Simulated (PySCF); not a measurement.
Someone meant to run CASSCF(2,4)/6-31G run with PySCF on C$_{3}$H$_{7}$O, charge -1, singlet, geometry from GFN2-xTB (a state made from the parent by changing its charge).

PySCF was given this input:
```python
from pyscf import gto, scf, mcscf
import numpy

mol = gto.Mole()
mol.atom = '''
    C    -1.12522259   -0.86560258   -0.00760134
    C    -0.07525978    0.29494303   -0.23645584
    C     1.34098232   -0.40914847   -0.22319369
    O    -0.19014190    1.30049752    0.57835338
    H    -0.98579335   -1.28993852    0.98645960
    H    -1.02208543   -1.65788968   -0.75398064
    H    -2.13198586   -0.45380093   -0.06504679
    H    -0.22554345    0.57842785   -1.35538482
    H     1.53033559   -0.82424429    0.76650296
    H     1.40237781   -1.20916126   -0.96592399
    H     2.11083012    0.33147478   -0.43594810
'''
mol.basis = '6-31g'
mol.charge = -1
mol.verbose = 4
mol.build()

mf = scf.RHF(mol)
mf.kernel()
mc = mcscf.CASSCF(mf, 4, 3)
mc.fix_spin_(ss=0.0)
mc.kernel()
occ = numpy.linalg.eigvalsh(mc.fcisolver.make_rdm1(mc.ci, mc.ncas, mc.nelecas))[::-1]
ss = mc.fcisolver.spin_square(mc.ci, mc.ncas, mc.nelecas)[0]
print('natural occupations', occ.round(4), ' <S^2>', round(ss, 4))
```

Output, abridged:

```
******** <class 'pyscf.scf.hf.RHF'> ********
method = RHF
initial guess = minao
damping factor = 0
level_shift factor = 0
DIIS = <class 'pyscf.scf.diis.CDIIS'>
diis_start_cycle = 1
diis_space = 8
diis_damp = 0
SCF conv_tol = 1e-09
SCF conv_tol_grad = None
SCF max_cycles = 50
direct_scf = True
direct_scf_tol = 1e-13
Set gradient conv threshold to 3.16228e-05
Initial guess from minao.
init E= -192.771762709927
  HOMO = -0.279492321120586  LUMO = 0.164518603309883  gap/eV = 12.08215
cycle= 1 E= -192.252001040415  delta_E= 0.52  |g|= 0.772  |ddm|= 2.76
  HOMO = 0.0817864269512616  LUMO = 0.395917778290248  gap/eV = 8.54795
cycle= 2 E= -192.329271645258  delta_E= -0.0773  |g|= 0.56  |ddm|= 2.04
  HOMO = -0.075619369394798  LUMO = 0.409492778486972  gap/eV = 13.20057
cycle= 3 E= -192.389887845108  delta_E= -0.0606  |g|= 0.0474  |ddm|= 0.904
  HOMO = -0.0858500258098385  LUMO = 0.41014127026599  gap/eV = 13.49661
cycle= 4 E= -192.390776335789  delta_E= -0.000888  |g|= 0.0124  |ddm|= 0.0865
  HOMO = -0.0841517975542327  LUMO = 0.411612485221094  gap/eV = 13.49043
cycle= 5 E= -192.390838119126  delta_E= -6.18e-05  |g|= 0.00436  |ddm|= 0.0255
  HOMO = -0.0842866894233185  LUMO = 0.411250225335658  gap/eV = 13.48425
cycle= 6 E= -192.390849258961  delta_E= -1.11e-05  |g|= 0.000944  |ddm|= 0.0179
  HOMO = -0.0843769693998588  LUMO = 0.41130490536444  gap/eV = 13.48819
cycle= 7 E= -192.390849911943  delta_E= -6.53e-07  |g|= 0.00015  |ddm|= 0.00428
  HOMO = -0.0844180811763402  LUMO = 0.4113078798028  gap/eV = 13.48939
cycle= 8 E= -192.390849925241  delta_E= -1.33e-08  |g|= 4.26e-05  |ddm|= 0.000552
  HOMO = -0.0844103651793606  LUMO = 0.411306421580106  gap/eV = 13.48914
cycle= 9 E= -192.390849925917  delta_E= -6.76e-10  |g|= 8.65e-06  |ddm|= 9.03e-05
  HOMO = -0.084411059843712  LUMO = 0.411306371842269  gap/eV = 13.48916
Extra cycle  E= -192.390849925972  delta_E= -5.47e-11  |g|= 3.78e-06  |ddm|= 3.53e-05
converged SCF energy = -192.390849925972
Traceback (most recent call last):
  File "input.py", line 27, in <module>
  File "site-packages/pyscf/mcscf/mc1step.py", line 870, in kernel
  File "site-packages/pyscf/mcscf/casci.py", line 875, in check_sanity
  File "site-packages/pyscf/mcscf/casci.py", line 825, in ncore
AssertionError
```

Q: What went wrong, and how is it mended?

A: The active electrons leave an odd number for the core. The run stops with an error: `AssertionError`. Mend: 2 active electrons.
```diff
 mf.kernel()
-mc = mcscf.CASSCF(mf, 4, 3)
+mc = mcscf.CASSCF(mf, 4, 2)
 mc.fix_spin_(ss=0.0)
```
The mended run converges to -192.41049 Eh.
